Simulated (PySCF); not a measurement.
**Relativistic effects on the NMR shieldings of cis-Ru(SiH3)2(CO)4 (SMILES [O+]#[C-]->[Ru]([SiH3])([SiH3])(<-[C-]#[O+])(<-[C-]#[O+])<-[C-]#[O+])**

Geometry:
```json
{"atom": "Ru1", "x (Å)": "-0.527", "y (Å)": "0.003", "z (Å)": "-0.531"}
{"atom": "Si2", "x (Å)": "-0.399", "y (Å)": "-0.013", "z (Å)": "1.969"}
{"atom": "H3", "x (Å)": "0.160", "y (Å)": "-1.301", "z (Å)": "2.490"}
{"atom": "H4", "x (Å)": "-1.745", "y (Å)": "0.164", "z (Å)": "2.602"}
{"atom": "H5", "x (Å)": "0.477", "y (Å)": "1.083", "z (Å)": "2.493"}
{"atom": "C6", "x (Å)": "-0.347", "y (Å)": "0.014", "z (Å)": "-2.465"}
{"atom": "O7", "x (Å)": "-0.220", "y (Å)": "0.022", "z (Å)": "-3.596"}
{"atom": "Si8", "x (Å)": "1.971", "y (Å)": "0.006", "z (Å)": "-0.360"}
{"atom": "H9", "x (Å)": "2.486", "y (Å)": "1.256", "z (Å)": "0.281"}
{"atom": "H10", "x (Å)": "2.626", "y (Å)": "-0.097", "z (Å)": "-1.704"}
{"atom": "H11", "x (Å)": "2.476", "y (Å)": "-1.142", "z (Å)": "0.459"}
{"atom": "C12", "x (Å)": "-2.463", "y (Å)": "0.001", "z (Å)": "-0.380"}
{"atom": "O13", "x (Å)": "-3.596", "y (Å)": "-0.001", "z (Å)": "-0.266"}
{"atom": "C14", "x (Å)": "-0.314", "y (Å)": "1.905", "z (Å)": "-0.301"}
{"atom": "O15", "x (Å)": "-0.162", "y (Å)": "3.021", "z (Å)": "-0.133"}
{"atom": "C16", "x (Å)": "-0.307", "y (Å)": "-1.902", "z (Å)": "-0.325"}
{"atom": "O17", "x (Å)": "-0.144", "y (Å)": "-3.019", "z (Å)": "-0.174"}
```

[PySCF integrals, density fitting: GIAO shieldings; PBE0/pcSseg-1 (x2c-TZVPall-2c with s functions decontracted on Ru, pcSseg-1 with s functions decontracted on Si), isolated molecule, finite nuclei, structure from PBE0-D3(BJ)/def2-SVP]

Equivalent atoms are averaged.

Isotropic shieldings, scalar-relativistic X2C:
```
              atoms  σ (ppm)
                Ru1      885
            Si2/Si8    427.2
             O7/O13    -89.3
            O15/O17    -87.3
             C6/C12    -31.3
            C14/C16    -34.4
H3/H4/H5/H9/H10/H11    27.54
```

**Question.** What does spin–orbit coupling add to each value?

**Answer.** 
```csv
atoms,place against the nearest atom past Zn,spin change,"σ, full (ppm)"
Ru1,itself,+552,1437
Si2/Si8,bonded,+26.4,453.7
O7/O13,2 bonds away,+0.7,-88.5
O15/O17,2 bonds away,+0.9,-86.4
C6/C12,bonded,+11.4,-19.9
C14/C16,bonded,+10.8,-23.6
H3/H4/H5/H9/H10/H11,2 bonds away,+0.14,27.68
```

Spin change: spin–orbit X2C less spin-free X2C; at a heavy nucleus it also holds the spin-dependent field terms, which shield all compounds of the element alike (a few ppm at F already). Among H and C the largest spin change is at C6/C12 (bonded): shielded by 11.4 ppm, so its chemical shift falls against a spin-free estimate.

**Question.** How much does spin–orbit coupling lower the total energy, and what happens to the HOMO–LUMO gap?

**Answer.** With screened-nuclear spin–orbit coupling the energy falls by 9.7 eV, nearly all of it in the cores of the heavy atoms; the gap goes from 6.67 to 6.65 eV.

Of two timed runs behind this (inputs of 17 atoms), the shorter took 5.2 min of wall time and the longer 19 min, on one thread of Arm Neoverse V1. The hosts were shared with other jobs.
